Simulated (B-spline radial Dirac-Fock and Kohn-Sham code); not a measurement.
## Magnetic form factor of the 4f shell of Fm⁴⁸⁺

System: fermium as Fm⁴⁸⁺, [Kr] 4d10 4f6.

Level of theory: Dirac-Fock orbitals of the configuration average with a finite nucleus; a radial B-spline solver. ⟨j_K⟩ is the integral of the 4f radial density with the spherical Bessel function j_K(4πsr), s = sin θ/λ.

```tsv
s (Å⁻¹)	⟨j0⟩	⟨j2⟩	⟨j4⟩	⟨j6⟩
0	1.0000	0.0000	0.0000	0.0000
0.05	0.9985	0.0006	0.0000	0.0000
0.1	0.9938	0.0025	0.0000	0.0000
0.15	0.9862	0.0055	0.0000	0.0000
0.2	0.9755	0.0097	0.0000	0.0000
0.25	0.9620	0.0151	0.0001	0.0000
0.3	0.9458	0.0214	0.0002	0.0000
0.35	0.9269	0.0288	0.0003	0.0000
0.4	0.9055	0.0370	0.0006	0.0000
0.45	0.8819	0.0460	0.0009	0.0000
0.5	0.8562	0.0557	0.0013	0.0000
0.6	0.7993	0.0767	0.0026	0.0001
0.7	0.7365	0.0989	0.0046	0.0001
0.8	0.6698	0.1216	0.0074	0.0003
0.9	0.6009	0.1437	0.0111	0.0005
1	0.5316	0.1644	0.0158	0.0009
1.1	0.4632	0.1830	0.0215	0.0016
1.2	0.3973	0.1991	0.0280	0.0024
1.4	0.2768	0.2219	0.0432	0.0051
1.6	0.1759	0.2316	0.0600	0.0092
```

Radial moments of the shell: ⟨r²⟩ = 0.08393, ⟨r⁴⟩ = 0.01117, ⟨r⁶⟩ = 0.002170 in powers of bohr.

Values without a named source are computed, but for edge energies of neutral atoms, which are taken from tables.
